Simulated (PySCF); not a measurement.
Finite-field polarisability of At²⁺ (astatine, charge +2)

[Xe] 4f14 5d10 6s2 6p3, high-spin 4S determinant. Calculation: PySCF 2.14, in aug-cc-pVQZ-PP with ECP60MDF; a scalar-relativistic core potential. Frozen: 5s2 5p6 5d10. Energy changes in a uniform field (μhartree):

```json
{"axis": "x", "F (au)": "0.0036", "HF": "-102.797", "MP2": "-103.092", "CCSD": "-103.309", "CCSD(T)": "-103.404"}
{"axis": "x", "F (au)": "0.0072", "HF": "-411.264", "MP2": "-412.444", "CCSD": "-413.312", "CCSD(T)": "-413.691"}
```

Question: Derive α along x at CCSD(T) from the two fields.

Answer: With ΔE = −αF²/2 − γF⁴/24, α = −(16 ΔE(F) − ΔE(2F))/(6F²) = 15.96 bohr³.

Question: And the mean polarisability at each level?

Answer: HF 15.86, MP2 15.91, CCSD 15.94, CCSD(T) 15.96 bohr³.

Spin-orbit coupling is strong in this species (close to jj coupling), so the high-spin LS determinant is a model state, not a physical level.
